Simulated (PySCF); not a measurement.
A series of related molecules.

All values: PBE0/pcSseg-1 (PySCF) at GFN2-xTB geometries, gas phase, one conformer each.

(1) Rank by the highest Hirshfeld charge on any atom, highest value first.
A. `C1[C@@H](C[C@H]([SiH3])[Si@H]1S[SiH3])F`
B. `F[C@@H]1C[C@@H]([SiH3])[Si@H](P)C1`
C. `F[C@H]1C[C@H]([SiH3])[Si@@H](C1)CC`
D. `O=CO[Si@@H]1C[C@@H](F)C[C@@H]1[SiH3]`
E. `C1[C@@H](C[C@H]([SiH3])[Si@H]1N[SiH3])F`
F. `F[C@@H]1C[SiH2][C@H]([SiH3])C1`

(2) Rank by dipole moment, highest first.
A. `[CH2:1]=[N:2][Si@@H:3]1[CH2:4][C@@H:5]([F:6])[CH2:7][C@H:8]1[SiH3:9]` with C1–N2–Si3–C4 -134°, N2–Si3–C4–C5 -100°, Si3–C4–C5–F6 -157°, C4–C5–C7–C8 53°, C5–C7–C8–Si9 -168°
B. `[CH3:1][CH2:2][Si@@H:3]1[CH2:4][C@@H:5]([F:6])[CH2:7][C@@H:8]1[SiH3:9]` with C1–C2–Si3–C4 -175°, C2–Si3–C4–C5 -136°, Si3–C4–C5–F6 -79°, C4–C5–C7–C8 -50°, C5–C7–C8–Si9 165°
C. `[F:1][C@@H:2]1[CH2:3][C@H:4]([SiH3:5])[Si@@H:6]([NH:7][SiH3:8])[CH2:9]1` with C4–Si6–N7–Si8 -68°, F1–C2–C3–C4 -70°, C2–C3–C4–Si5 96°, C3–C4–Si6–N7 -111°, C4–Si6–C9–C2 21°
D. `[F:1][C@@H:2]1[CH2:3][C@H:4]([SiH3:5])[Si@@H:6]([S:7][SiH3:8])[CH2:9]1` with C4–Si6–S7–Si8 -69°, F1–C2–C3–C4 -70°, C2–C3–C4–Si5 96°, C3–C4–Si6–S7 -113°, C4–Si6–C9–C2 22°
E. `[F:1][C@@H:2]1[CH2:3][SiH2:4][C@H:5]([SiH3:6])[CH2:7]1` with F1–C2–C3–Si4 -159°, C2–C3–Si4–C5 13°, C3–Si4–C5–Si6 139°, Si4–C5–C7–C2 -38°
F. `[O:1]=[CH:2][O:3][Si@@H:4]1[CH2:5][C@@H:6]([F:7])[CH2:8][C@@H:9]1[SiH3:10]` with O1–C2–O3–Si4 -1°, C2–O3–Si4–C5 178°, O3–Si4–C5–C6 -136°, Si4–C5–C6–F7 -78°, C5–C6–C8–C9 -50°, C6–C8–C9–Si10 160°

(3) Rank by HOMO–LUMO gap, highest first.
A. `F[C@@H]1C[C@H]([SiH3])[Si@@H](N[SiH3])C1`
B. `CC[Si@@H]1C[C@@H](F)C[C@@H]1[SiH3]`
C. `F[C@@H]1C[SiH2][C@H]([SiH3])C1`
D. `C=N[Si@@H]1C[C@@H](F)C[C@H]1[SiH3]`
E. `O=CO[Si@@H]1C[C@@H](F)C[C@@H]1[SiH3]`
F. `F[C@@H]1C[C@H]([SiH3])[Si@@H](S[SiH3])C1`

Results:

(1) D (+0.418 e), E (+0.386 e), C (+0.366 e), F (+0.347 e), A (+0.328 e), B (+0.304 e).

(2) A (3.00 D), C (2.83 D), F (2.57 D), B (1.83 D), E (1.50 D), D (1.30 D).

(3) B (8.82 eV), C (8.59 eV), E (8.08 eV), A (7.54 eV), F (7.23 eV), D (6.15 eV).

All values together:

```json
{"SMILES": "F[C@@H]1C[SiH2][C@H]([SiH3])C1", "change": "parent", "formula": "C4H11FSi2", "μ (D)": "1.50", "HOMO (eV)": "-8.24", "LUMO (eV)": "0.35", "lowest IAO charge (e)": "-0.652 (C)", "highest IAO charge (e)": "+0.743 (Si)", "lowest Hirshfeld charge (e)": "-0.194 (C)", "highest Hirshfeld charge (e)": "+0.347 (Si)"}
{"SMILES": "C=N[Si@@H]1C[C@@H](F)C[C@H]1[SiH3]", "change": "H on Si replaced by N=CH2", "formula": "C5H12FNSi2", "μ (D)": "3.00", "HOMO (eV)": "-7.24", "LUMO (eV)": "-1.09", "lowest IAO charge (e)": "-0.662 (C)", "highest IAO charge (e)": "+1.009 (Si)", "lowest Hirshfeld charge (e)": "-0.227 (N)", "highest Hirshfeld charge (e)": "+0.390 (Si)"}
{"SMILES": "O[Si@@H]1C[C@H](F)C[C@@H]1[SiH3]", "change": "H on Si replaced by OH", "formula": "C4H11FOSi2", "μ (D)": "1.87", "HOMO (eV)": "-7.89", "LUMO (eV)": "0.64", "lowest IAO charge (e)": "-0.780 (O)", "highest IAO charge (e)": "+1.127 (Si)", "lowest Hirshfeld charge (e)": "-0.301 (O)", "highest Hirshfeld charge (e)": "+0.416 (Si)"}
{"SMILES": "O=CO[Si@@H]1C[C@@H](F)C[C@@H]1[SiH3]", "change": "H on Si replaced by OCHO", "formula": "C5H11FO2Si2", "μ (D)": "2.57", "HOMO (eV)": "-8.33", "LUMO (eV)": "-0.25", "lowest IAO charge (e)": "-0.672 (C)", "highest IAO charge (e)": "+1.089 (Si)", "lowest Hirshfeld charge (e)": "-0.233 (O)", "highest Hirshfeld charge (e)": "+0.418 (Si)"}
{"SMILES": "CC[Si@@H]1C[C@@H](F)C[C@@H]1[SiH3]", "change": "H on Si replaced by C2H5", "formula": "C6H15FSi2", "μ (D)": "1.83", "HOMO (eV)": "-8.10", "LUMO (eV)": "0.72", "lowest IAO charge (e)": "-0.655 (C)", "highest IAO charge (e)": "+0.886 (Si)", "lowest Hirshfeld charge (e)": "-0.200 (C)", "highest Hirshfeld charge (e)": "+0.366 (Si)"}
{"SMILES": "C[Si@@H]1C[C@@H](F)C[C@H]1[SiH3]", "change": "H on Si replaced by CH3", "formula": "C5H13FSi2", "μ (D)": "2.07", "HOMO (eV)": "-8.06", "LUMO (eV)": "0.59", "lowest IAO charge (e)": "-0.718 (C)", "highest IAO charge (e)": "+0.903 (Si)", "lowest Hirshfeld charge (e)": "-0.212 (C)", "highest Hirshfeld charge (e)": "+0.379 (Si)"}
{"SMILES": "F[C@@H]1C[C@H]([SiH3])[Si@@H](N[SiH3])C1", "change": "H on Si replaced by NHSiH3", "formula": "C4H14FNSi3", "μ (D)": "2.83", "HOMO (eV)": "-7.35", "LUMO (eV)": "0.19", "lowest IAO charge (e)": "-0.937 (N)", "highest IAO charge (e)": "+1.011 (Si)", "lowest Hirshfeld charge (e)": "-0.333 (N)", "highest Hirshfeld charge (e)": "+0.386 (Si)"}
{"SMILES": "F[C@@H]1C[C@@H]([SiH3])[Si@H](P)C1", "change": "H on Si replaced by PH2", "formula": "C4H12FPSi2", "μ (D)": "1.71", "HOMO (eV)": "-7.34", "LUMO (eV)": "0.40", "lowest IAO charge (e)": "-0.650 (C)", "highest IAO charge (e)": "+0.700 (Si)", "lowest Hirshfeld charge (e)": "-0.201 (C)", "highest Hirshfeld charge (e)": "+0.304 (Si)"}
{"SMILES": "F[C@@H]1C[C@@H]([SiH3])[Si@H](S)C1", "change": "H on Si replaced by SH", "formula": "C4H11FSSi2", "μ (D)": "2.53", "HOMO (eV)": "-7.22", "LUMO (eV)": "0.44", "lowest IAO charge (e)": "-0.662 (C)", "highest IAO charge (e)": "+0.815 (Si)", "lowest Hirshfeld charge (e)": "-0.203 (C)", "highest Hirshfeld charge (e)": "+0.337 (Si)"}
{"SMILES": "F[C@@H]1C[C@H]([SiH3])[Si@@H](S[SiH3])C1", "change": "H on Si replaced by SSiH3", "formula": "C4H13FSSi3", "μ (D)": "1.30", "HOMO (eV)": "-7.27", "LUMO (eV)": "-0.04", "lowest IAO charge (e)": "-0.664 (C)", "highest IAO charge (e)": "+0.811 (Si)", "lowest Hirshfeld charge (e)": "-0.201 (C)", "highest Hirshfeld charge (e)": "+0.328 (Si)"}
```

Conformers: `[F:1][C@@H:2]1[CH2:3][SiH2:4][C@H:5]([SiH3:6])[CH2:7]1` with F1–C2–C3–Si4 -159°, C2–C3–Si4–C5 13°, C3–Si4–C5–Si6 139°, Si4–C5–C7–C2 -38°; `[CH2:1]=[N:2][Si@@H:3]1[CH2:4][C@@H:5]([F:6])[CH2:7][C@H:8]1[SiH3:9]` with C1–N2–Si3–C4 -134°, N2–Si3–C4–C5 -100°, Si3–C4–C5–F6 -157°, C4–C5–C7–C8 53°, C5–C7–C8–Si9 -168°; `[OH:1][Si@@H:2]1[CH2:3][C@H:4]([F:5])[CH2:6][C@@H:7]1[SiH3:8]` with H–O1–Si2–C3 55°, O1–Si2–C3–C4 -105°, Si2–C3–C4–F5 80°, C3–C4–C6–C7 49°, C4–C6–C7–Si8 92°; `[O:1]=[CH:2][O:3][Si@@H:4]1[CH2:5][C@@H:6]([F:7])[CH2:8][C@@H:9]1[SiH3:10]` with O1–C2–O3–Si4 -1°, C2–O3–Si4–C5 178°, O3–Si4–C5–C6 -136°, Si4–C5–C6–F7 -78°, C5–C6–C8–C9 -50°, C6–C8–C9–Si10 160°; `[CH3:1][CH2:2][Si@@H:3]1[CH2:4][C@@H:5]([F:6])[CH2:7][C@@H:8]1[SiH3:9]` with C1–C2–Si3–C4 -175°, C2–Si3–C4–C5 -136°, Si3–C4–C5–F6 -79°, C4–C5–C7–C8 -50°, C5–C7–C8–Si9 165°; `[CH3:1][Si@@H:2]1[CH2:3][C@@H:4]([F:5])[CH2:6][C@H:7]1[SiH3:8]` with C1–Si2–C3–C4 -107°, Si2–C3–C4–F5 -157°, C3–C4–C6–C7 52°, C4–C6–C7–Si8 -168°; `[F:1][C@@H:2]1[CH2:3][C@H:4]([SiH3:5])[Si@@H:6]([NH:7][SiH3:8])[CH2:9]1` with C4–Si6–N7–Si8 -68°, F1–C2–C3–C4 -70°, C2–C3–C4–Si5 96°, C3–C4–Si6–N7 -111°, C4–Si6–C9–C2 21°; `[F:1][C@@H:2]1[CH2:3][C@@H:4]([SiH3:5])[Si@H:6]([PH2:7])[CH2:8]1` with C4–Si6–P7–H -41° and 52°, F1–C2–C3–C4 -67°, C2–C3–C4–Si5 -165°, C3–C4–Si6–P7 129°, C4–Si6–C8–C2 14°; `[F:1][C@@H:2]1[CH2:3][C@@H:4]([SiH3:5])[Si@H:6]([SH:7])[CH2:8]1` with C4–Si6–S7–H -60°, F1–C2–C3–C4 -67°, C2–C3–C4–Si5 -164°, C3–C4–Si6–S7 130°, C4–Si6–C8–C2 14°; `[F:1][C@@H:2]1[CH2:3][C@H:4]([SiH3:5])[Si@@H:6]([S:7][SiH3:8])[CH2:9]1` with C4–Si6–S7–Si8 -69°, F1–C2–C3–C4 -70°, C2–C3–C4–Si5 96°, C3–C4–Si6–S7 -113°, C4–Si6–C9–C2 22°.

Task: Give the shifts from the parent, `F[C@@H]1C[SiH2][C@H]([SiH3])C1`.

Result: 
| SMILES | change in μ (D) | change in HOMO (eV) | change in LUMO (eV) |
| --- | --- | --- | --- |
| C=N[Si@@H]1C[C@@H](F)C[C@H]1[SiH3] | +1.50 | +1.00 | -1.44 |
| O[Si@@H]1C[C@H](F)C[C@@H]1[SiH3] | +0.37 | +0.35 | +0.29 |
| O=CO[Si@@H]1C[C@@H](F)C[C@@H]1[SiH3] | +1.07 | -0.09 | -0.60 |
| CC[Si@@H]1C[C@@H](F)C[C@@H]1[SiH3] | +0.33 | +0.14 | +0.37 |
| C[Si@@H]1C[C@@H](F)C[C@H]1[SiH3] | +0.57 | +0.18 | +0.24 |
| F[C@@H]1C[C@H]([SiH3])[Si@@H](N[SiH3])C1 | +1.33 | +0.89 | -0.16 |
| F[C@@H]1C[C@@H]([SiH3])[Si@H](P)C1 | +0.21 | +0.90 | +0.05 |
| F[C@@H]1C[C@@H]([SiH3])[Si@H](S)C1 | +1.03 | +1.02 | +0.09 |
| F[C@@H]1C[C@H]([SiH3])[Si@@H](S[SiH3])C1 | -0.20 | +0.97 | -0.39 |

Time and hardware: 10 timed runs behind this (PBE0/pcSseg-1 NMR shielding; inputs of 18 to 24 atoms) took 43 s to 2.2 min of wall time each (median 61 s), on one thread of Arm Neoverse N1 or Arm Neoverse V1. The hosts were shared with other jobs.
